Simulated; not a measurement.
All-electron atom: U2+ in [Xe] 4f14 5d10 5f4 6s1.75 6p6 7s0.25 (fractional occupations, a model configuration).

Method: scalar-relativistic Kohn-Sham, PBE, spin-unpolarised, spherical densities, finite nucleus; Fermi nuclear charge, rms radius 5.8571 fm; computed with a radial shooting solver on a logarithmic mesh with Libxc functionals.

Energy parts (hartree):
| part | energy |
|---|---|
| total | -27960.3473 |
| kinetic | 32835.3196 |
| electron-nucleus | -70700.4176 |
| Hartree | 10376.2198 |
| exchange-correlation | -471.4691 |

Orbitals (lengths in bohr, moments of r in powers of bohr):
| orbital | occ. | eigenvalue (hartree) | <r^4> | <r> |
|---|---|---|---|---|
| 1s | 2 | -4260.357 | 1.961e-07 | 0.01366 |
| 2s | 2 | -796.9973 | 0.00002685 | 0.05733 |
| 2p | 6 | -662.7327 | 0.00002441 | 0.05340 |
| 3s | 2 | -201.5151 | 0.0009469 | 0.1479 |
| 3p | 6 | -164.2162 | 0.001128 | 0.1521 |
| 3d | 10 | -131.7278 | 0.0008711 | 0.1383 |
| 4s | 2 | -51.62307 | 0.01915 | 0.3203 |
| 4p | 6 | -39.43068 | 0.02658 | 0.3449 |
| 4d | 10 | -27.11758 | 0.03345 | 0.3580 |
| 4f | 14 | -14.06526 | 0.03873 | 0.3546 |
| 5s | 2 | -11.74920 | 0.3477 | 0.6676 |
| 5p | 6 | -7.98468 | 0.5752 | 0.7519 |
| 5d | 10 | -4.01416 | 1.205 | 0.8855 |
| 5f | 4 | -0.53114 | 18.73 | 1.513 |
| 6s | 1.75 | -2.17251 | 8.640 | 1.482 |
| 6p | 6 | -1.28654 | 20.90 | 1.827 |
| 7s | 0.25 | -0.53515 | 291.3 | 3.585 |

The highest occupied level is 5f at -14.453 eV. Summed over all electrons, <r^2> = 60.56 bohr^2, which gives a Langevin (diamagnetic) susceptibility term of -48 x 10^-6 cm^3/mol. The electron density at the nucleus is 6.765e+06 e/bohr^3 (large components only).

Cost: the calculation behind this took 0.2 s of wall time on one thread (processor not recorded).
